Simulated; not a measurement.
Reaction (cleavage of the Si–B bond): `Cl[SiH2]B1CN1` + `F[SiH](F)S` → `F[SiH](F)S[SiH2]Cl` + `B1CN1`

Isolated molecules relaxed with PBE0-D4/def2-TZVP; ΔE leaves out vibrations. CBS: MP2 limit from def2 TZ/QZ plus the TZ coupled-cluster correction, frozen cores. This one scheme is used for every species. DFT in def2-TZVPP. One conformer a species, not always the lowest.

```csv
species,r2SCAN energy (Eh)
`Cl[SiH2]B1CN1`,-870.36815
`F[SiH](F)S`,-888.72201
`F[SiH](F)S[SiH2]Cl`,-1639.06667
`B1CN1`,-120.04952
```

Problem. Work out ΔE.

Solution. ΔE = (-1639.06667) + (-120.04952) − (-870.36815) − (-888.72201) = -0.02603 Eh = -68.3 kJ/mol. CCSD(T)/CBS gives -68.4 kJ/mol.

Largest T1 diagnostic among the species: 0.013.

From BLYP to BHLYP (50 % exact exchange), in def2-TZVPP and without D4, ΔE moves by −8.4 kJ/mol. The D4 term adds −8.3 kJ/mol with B3LYP and −4.4 kJ/mol with PBE0; it sums over pairs of atoms, weighted by their polarisabilities, and B3LYP, whose exchange is more repulsive, gets the larger term.

B3LYP here is the variant with VWN-RPA as its local correlation; programs differ in this.

Wall-clock times of runs on species here (6 to 10 atoms): PBE0-D4/def2-TZVPP single point (4 runs), 1.1 to 4.7 s each; PBE0-D4/def2-TZVP vibrational analysis (4 runs), 29 s to 2.8 min each. They ran on 2 to 4 threads of Arm Neoverse V1 or Intel Xeon Platinum 8581C (where recorded). Some hosts were shared, so the times are rough. The program was a development build.
